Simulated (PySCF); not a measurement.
Molecule: SMILES C[Se](C)=O, C2H6OSe.

Geometry (Å), atoms numbered from 1 in this order:
```xyz
10

C    -1.393    0.183   -0.358
Se   -0.061   -1.133    0.194
C     1.448    0.076   -0.075
O    -0.226   -1.210    1.824
H    -2.378   -0.284   -0.230
H    -1.242    0.476   -1.406
H    -1.301    1.044    0.319
H     1.287    0.949    0.572
H     2.351   -0.461    0.247
H     1.532    0.367   -1.132
```

Geometry PBE0-D3(BJ)/def2-SVP throughout; GIAO in PySCF 2.14, gas phase, one conformer, non-relativistic; equivalent atoms averaged; functional PBE0.

(1) How do the absolute shieldings σ depend on the basis set? (ppm; last column core-seconds on shared hosts with different chips, so compare them loosely)

(2) Which nucleus moves most, in ppm?

(3) Taking the largest basis, pcSseg-2 (255 functions), as the yardstick, rank the others by their worst heavy-atom deviation.

## Answers

(1) 
```
  basis set  functions  C1/C3     Se2     O4  H5/H6/H7/H8/H9/H10  core-s
     STO-3G         39  213.2  2301.9  232.7               31.53     2.8
   pcSseg-0         64  152.9  1141.7  173.9               30.94     4.3
      6-31G         66  163.1  1334.0  203.4               30.80     5.2
     6-31G*         86  157.9  1188.0  237.4               30.14     6.5
    cc-pVDZ         99  159.2  1186.3  223.2               29.54       8
   def2-SVP        104  156.9  1070.5  235.1               29.56     7.4
   pcSseg-1        122  145.5   962.2  218.5               29.24     7.9
aug-cc-pVDZ        159  156.5  1190.9  236.2               29.40      14
  def2-TZVP        177  148.5  1066.7  230.6               29.62      16
    cc-pVTZ        217  149.4  1090.9  228.5               29.43      23
   pcSseg-2        255  144.9   974.1  229.5               29.34      32
```

(2) Se2 (selenium bonded to 2 C, O): from 962.2 ppm with pcSseg-1 to 2301.9 ppm with STO-3G. The smallest spread is 2.29 ppm, at H5/H6/H7/H8/H9/H10. Proton shifts span only some 12 ppm, so a few tenths of a ppm matter as much there as several ppm in carbon.

(3) pcSseg-1 12.0 ppm (122 functions), def2-TZVP 92.5 ppm (177 functions), def2-SVP 96.3 ppm (104 functions), cc-pVTZ 116.8 ppm (217 functions), pcSseg-0 167.6 ppm (64 functions), cc-pVDZ 212.2 ppm (99 functions), 6-31G* 213.8 ppm (86 functions), aug-cc-pVDZ 216.7 ppm (159 functions), 6-31G 359.8 ppm (66 functions), STO-3G 1327.8 ppm (39 functions).

Relativistic effects, spin–orbit coupling among them, are left out; they matter for Se and for the light atoms bonded to it.

A small basis that lands close on one nucleus may do so by chance; judge by the trend and by all nuclei.

Hardware used for the timed runs behind this: one thread of Arm Neoverse V1 (where recorded). Some machines were shared with other jobs.
